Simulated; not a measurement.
Reactions of `C[SiH](N)CN`.

Computed with an electronic-structure code on PBE0-D4/def2-TZVP structures; ΔE is electronic, products minus reactants. CCSD(T)/CBS is the MP2 limit (def2-TZVPP, def2-QZVPP) plus CCSD(T) − MP2 in def2-TZVPP, frozen cores. This one scheme is used for every species. DFT in def2-TZVPP. Triplets are unrestricted, without spin–orbit coupling. For Ga, Ge outer-core shells are correlated without core-valence functions, which leaves a few kJ/mol of doubt a bond. Scalar relativity is left out up to krypton. Each species was taken in one conformer, which may not be the lowest.

```tsv
reaction	B2PLYP (eV)	ωB97X-V (eV)
`C[SiH](N)CN` + `[OH][Ge][F]` → `C[O][Ge][F]` + `NC[SiH2]N`	0.99	1.01
`C[SiH](N)CN` + `[NH2][AlH2]` → `NC[NH][AlH2]` + `C[SiH2]N`	0.49	0.52
`C[SiH](N)CN` + CH₃OH → `CO[SiH](C)N` + CH₃NH₂	-1.28	-1.22
`C[SiH](N)CN` → `[CH2]` (triplet) + `NC[SiH2]N`	4.88	5.10
`C[SiH](N)CN` → `CN[SiH2]CN`	0.91	0.89
`C[SiH](N)CN` + NH₃ → `C[SiH](N)N` + CH₃NH₂	-0.77	-0.70
`C[SiH](N)CN` + `C#C[SiH2][GaH2]` → `C[SiH](N)[GaH2]` + `C#C[SiH2]CN`	0.13	0.14
`C[SiH](N)CN` + `[SiH3][SiH2]S` → `CS[SiH2][SiH3]` + `NC[SiH2]N`	0.58	0.59
`C[SiH](N)CN` + H–F → `NC[SiH](N)F` + CH₄	-1.80	-1.74
`C[SiH](N)CN` + `N[SiH](F)S` → `C[Si@H](N)[Si@@H](N)F` + `NCS`	1.29	1.27
```

Q: Give the CCSD(T)/CBS values in the same order. (An estimate is asked.)

A: The calculation gave: 1.06, 0.55, -1.23, 5.00, 0.94, -0.71, 0.13, 0.60, -1.68, 1.31 eV.

Largest T1 diagnostic: 0.015, for `C[O][Ge][F]`.

Wall-clock times of runs on species here (2 to 15 atoms): PBE0-D4/def2-TZVPP single point (25 runs), 0.15 to 5.5 s each on 2 to 4 threads, plus one NVIDIA H100 GPU for 2 of the runs; PBE0-D4/def2-TZVP vibrational analysis (18 runs), 1.2 s to 3.6 min each on 2 to 4 threads. They ran on various AMD EPYC, Arm Neoverse and Intel Xeon processors (where recorded). Some hosts and some GPUs were shared, so the times are rough. The program was a development build.
